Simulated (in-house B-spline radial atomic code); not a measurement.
**Solving the quasi-particle equation for 7s down of Hs+**

Configuration [Rn] 5f14 6d5 7s2, highest spin, start r2SCAN; correlation leaves out the 11 deepest shells. Computed with a B-spline radial code for spherical atoms: all electrons, scalar-relativistic (spin-free one-electron X2C), finite nucleus, each spin shell either full or empty, empty states to l = 9 with an (l + 1/2)⁻⁴ tail; G0W0 by contour deformation at full frequency.

At the mean-field level ε = -14.124 eV the matrix elements are Σx = -12.374 eV, v_xc = -10.735 eV and Σc(ε) = -2.522 eV, and the slope of the correlation self-energy is dΣc/dω = -0.1171. The quasi-particle energy solves E = ε + Σx − v_xc + Σc(E).

Q: What does the linearised equation give?

A: Z = 1/(1 − dΣc/dω) = 1/1.1171 = 0.8952. The first-order shift is Σx − v_xc + Σc(ε) = -12.374 − (-10.735) + (-2.522) = -4.161 eV, so E ≈ ε + Z × shift = -14.124 + 0.8952 × (-4.161) = -17.849 eV.

Q: How does that compare with the full solution and with static screening?

A: Solving the equation at full frequency dependence gives E = -17.921 eV, where Σc = -2.158 eV and the weight is 0.921; the linearised value is off by 72 meV. Leaving Z out would give -18.285 eV. Static COHSEX puts -4.497 eV in place of Σc and gives -20.260 eV, 2.34 eV deeper.

The run behind this took 16 s on one thread of Arm Neoverse N1. The host was shared, so the time is rough.
